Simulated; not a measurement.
Reactions of C3H7ClSi, SMILES `C=CC[SiH2]Cl`.

Program: an electronic-structure code. Geometries: PBE0-D4/def2-TZVP. ΔE: electronic, gas phase. CCSD(T)/CBS is the MP2 limit (def2-TZVPP, def2-QZVPP) plus CCSD(T) − MP2 in def2-TZVPP, frozen cores. This one scheme is used for every species. For Ge outer-core shells are correlated without core-valence functions, which leaves a few kJ/mol of doubt a bond. Scalar relativity is left out up to krypton. One conformer a species, not always the lowest.

Q: Order these by ΔE at CCSD(T)/CBS, lowest first. (Best estimate.)
A. `C=CC[SiH2]Cl` → `C=CC` + `[SiH]Cl`
B. `C=CC[SiH2]Cl` + H–F → `C=CF` + `C[SiH2]Cl`
C. `C=CC[SiH2]Cl` + `[SH][GeH2][Cl]` → `Cl[SiH2][S][GeH2][Cl]` + `C=CC`
D. `C=CC[SiH2]Cl` + H₂ → `C=CC[SiH3]` + HCl
E. `C=CC[SiH2]Cl` → `C=CCCl` + `[SiH2]`
F. `C=CC[SiH2]Cl` → `[SiH3]/C=C\CCl`
G. `C=CC[SiH2]Cl` + `[AlH2][Cl]` → `C=C[CH2][AlH][Cl]` + `[SiH3]Cl`

A: C (-66.2 kJ/mol), G (-1.6 kJ/mol), B (+42.2 kJ/mol), D (+82.9 kJ/mol), F (+164.6 kJ/mol), A (+199.2 kJ/mol), E (+395.4 kJ/mol).

Largest T1 diagnostic: 0.014, for `[SiH2]`.

Wall-clock times of runs on species here: PBE0-D4/def2-TZVP vibrational analysis (16 runs), 0.15 s to 3.3 min each. They ran on 2 to 4 threads of various AMD EPYC, Arm Neoverse and Intel Xeon processors (where recorded). Some shared hosts; development build.
